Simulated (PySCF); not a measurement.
**NQR parameters of trans-Pd(CN)2(PF3)2 (N#[C][Pd]([C]#N)(<-[P](F)(F)F)<-[P](F)(F)F, C₂F₆N₂P₂Pd)**

Geometry:
```csv
atom,x (Å),y (Å),z (Å)
Pd1,0.037,-0.005,0.003
C2,2.025,-0.014,-0.018
N3,3.187,-0.020,-0.030
P4,0.014,2.243,-0.043
F5,1.286,3.031,0.406
F6,-1.071,2.978,0.809
F7,-0.235,2.874,-1.453
C8,-1.954,0.005,0.023
N9,-3.117,0.009,0.036
P10,-0.013,-2.251,0.047
F11,1.252,-3.053,-0.397
F12,-1.102,-2.968,-0.814
F13,-0.278,-2.883,1.454
```

Method: field gradients with picture change at PBE0/pcSseg-1 (x2c-TZVPall-2c with s functions decontracted on Pd, pcSseg-1 with s functions decontracted on P), spin–orbit X2C-1e with SNSO screening, isolated molecule, Gaussian nuclear model, structure from PBE0-D3(BJ)/def2-SVP; PySCF 2.14.0.

Quadrupole moments (barn): 105Pd 0.66, 14N 0.02044. Density functionals give field gradients at transition metals only roughly, most of all for d10 centres.

Task: Give Vzz, the asymmetry η and eQq/h.

Result: 
```tsv
nucleus	atoms	Vzz (au)	η	eQq/h (MHz)
105Pd	Pd1	-1.548	0.20	-240.0
14N	N3/N9	-1.012	0.07	-4.86
```

Task: What do the heavy atoms' gradients become without picture change?

Result: 
```tsv
atoms	with picture change	without
Pd1	-1.548	-1.843
```

Vzz in au. Without picture change the untransformed operator acts on decoupled orbitals, whose amplitude near the nucleus is too large.

The PySCF run behind this (13 atoms in its input) took 18 min of wall time on one thread of Arm Neoverse V2, with a peak memory of 2.5 GiB. The host was shared, so the time is rough.
